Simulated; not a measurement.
Reactions of C$_{5}$H$_{9}$B (`C#CCBCC`).

Program: an electronic-structure code. Geometries: PBE0-D4/def2-TZVP. ΔE: electronic, gas phase. CCSD(T)/CBS adds triple-zeta CCSD(T) − MP2 to the extrapolated MP2 energy (def2 sets, frozen cores). This one scheme is used for every species. Elements past krypton have def2 core potentials. For Sn outer-core shells are correlated without core-valence functions, which leaves a few kJ/mol of doubt a bond. One conformer a species, not always the lowest.

Problem. Order these by ΔE at CCSD(T)/CBS, lowest first. (An estimate is asked.)
A. `C#CCBCC` + H₂O → `CCBO` + `C#CC`
B. `C#CCBCC` + `BN=CO` → `B/N=C\OCC` + `BCC#C`
C. `C#CCBCC` + CH₃NH₂ → `CCBNC` + `C#CC`
D. `C#CCBCC` + `[NH2][SnH3]` → `C#C[NH][SnH3]` + `CBCC`
E. `C#CCBCC` + `BN[SiH3]` → `CCBN[SiH3]` + `BCC#C`

Solution. C (-147.1 kJ/mol), A (-132.4 kJ/mol), E (+10.6 kJ/mol), D (+23.1 kJ/mol), B (+90.5 kJ/mol).

Largest T1 diagnostic: 0.015, for `BN=CO`.

Wall-clock times of runs on species here: PBE0-D4/def2-TZVP vibrational analysis (10 runs), 0.8 s to 4 min each. They ran on 2 to 4 threads of various Arm Neoverse and Intel Xeon processors (where recorded). Some shared hosts; development build.
